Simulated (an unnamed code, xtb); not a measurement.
One start relaxed at several levels (xtb for GFN2-xTB, else the unnamed code in def2-TZVP; correlated levels with the program's default frozen cores; the unnamed code runs restricted): GaCl3 (intended: SMILES [Cl][Ga]([Cl])[Cl]), positions of Ga1 and Cl3 exchanged.

```xyz
4

Ga    -2.0901    -0.0819    -0.0694
Cl     1.0953    -1.6020     0.7789
Cl    -0.0017    -0.0050    -0.0032
Cl     0.9964     1.6889    -0.7062
```
Charge 0, spin multiplicity 1.

MP2 started from a stationary point reached with PBE0-D3(BJ)/def2-TZVP. Bonds are judged by distance (1.2 times the sum of covalent radii, 1.32 for bridging hydrogen, 1.5 where pieces are held stiffly; atoms across a flat four-ring of two O, N, S or halogen bridges, and doubly bridged s-block atoms, are not joined).

| level | first stationary point | lowering from it (kcal/mol) | final structure | point group | Cl–Cl bonds (Å) | Cl–Ga bonds (Å) | lowest mode (cm⁻¹) | rough cost (core-s, shared machine) |
|---|---|---|---|---|---|---|---|---|
| GFN2-xTB | very flat minimum (lowest mode 10 cm⁻¹; its symmetry is not resolved) | 0.0 | lost Ga–Cl; formed Cl–Cl (bonds: 1 Cl–Cl, 2 Cl–Ga) | symmetry unresolved | 2.197 | 2.173 to 2.304 | 10 | - |
| PBE0-D3(BJ) | minimum of the loosely bound pieces | 0.0 | complex of ClGa + Cl2 (closest contact Cl···Cl 3.0 Å), ClCl.[Cl][Ga] | Cs | 2.002 | 2.258 | 38 | 200 |
| MP2 | minimum of the loosely bound pieces | 0.0 | ___ | Cs | ___ | ___ | 25 | 200 (from a pre-relaxed start) |

Task: Estimate the withheld MP2 entries.

Result: 
- MP2, final structure: complex of ClGa + Cl2 (closest contact Cl···Cl 3.2 Å), ClCl.[Cl][Ga]
- MP2, Cl–Cl bonds (Å): 1.998
- MP2, Cl–Ga bonds (Å): 2.225

GFN2-xTB: Another start of this set ends 57.5 kcal/mol lower at this level (the intended structure, SMILES [Cl][Ga]([Cl])[Cl]; D3h).
PBE0-D3(BJ): Another start of this set ends 87.4 kcal/mol lower at this level (the intended structure, SMILES [Cl][Ga]([Cl])[Cl]; D3h).
PBE0-D3(BJ), MP2: Distances between the pieces and their soft modes are only loosely converged.
MP2: Another start of this set ends 98.8 kcal/mol lower at this level (the intended structure, SMILES [Cl][Ga]([Cl])[Cl]; D3h).
